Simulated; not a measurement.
Reaction (ligand exchange at the Sn–C bond): `C=[CH][SnH2][F]` + NH₃ → `[NH2][SnH2][F]` + `C=C`

Calculated with an electronic-structure code (gas phase, PBE0-D4/def2-TZVP geometries, no zero-point term in ΔE). CBS: MP2 limit from def2 TZ/QZ plus the TZ coupled-cluster correction, frozen cores. This one scheme is used for every species. DFT in def2-TZVPP. B3LYP here is the variant with VWN-RPA as its local correlation; programs differ in this. Elements past krypton have def2 core potentials. For Sn outer-core shells are correlated without core-valence functions, which leaves a few kJ/mol of doubt a bond. Each species was taken in one conformer, which may not be the lowest.

| level | ΔE (kJ/mol) |
| --- | --- |
| B3LYP-D4 | -21.1 |
| HF/def2-TZVPP | -27.2 |
| MP2/def2-TZVPP | -16.9 |
| CCSD/def2-TZVPP | -19.0 |

(1) What does CCSD(T)/CBS give? (An estimate is asked.)

Largest T1 diagnostic among the species: 0.013.

Results:

(1) The program gave: -18.7 kJ/mol. The listed levels differ from it by -2.4, -8.5, 1.8, -0.3 kJ/mol.

In def2-TZVPP, CCSD(T) changes the Hartree–Fock value by +9.2 kJ/mol (the triples alone add +1.1 kJ/mol) and MP2 changes it by +10.3 kJ/mol. The D4 term adds +3.3 kJ/mol with B3LYP and +1.9 kJ/mol with PBE0; it sums over pairs of atoms, weighted by their polarisabilities, and B3LYP, whose exchange is more repulsive, gets the larger term.

CCSD(T)/CBS has its own doubt, a few kJ/mol and more with outer-core shells, so smaller differences from it don't rank the levels.

Wall-clock times of runs on species here (4 to 9 atoms): PBE0-D4/def2-TZVPP single point (4 runs), 0.46 to 1.6 s each; B3LYP-D4/def2-TZVPP single point (4 runs), 0.83 to 2.1 s each; PBE0-D4/def2-TZVP relaxation (4 runs), 2.4 to 38 s each; PBE0-D4/def2-TZVP vibrational analysis (3 runs), 7.5 to 35 s each. They ran on 2 to 4 threads of AMD EPYC 7R13 or AMD EPYC 9R45. The hosts were shared, so the times are rough. The program was a development build.
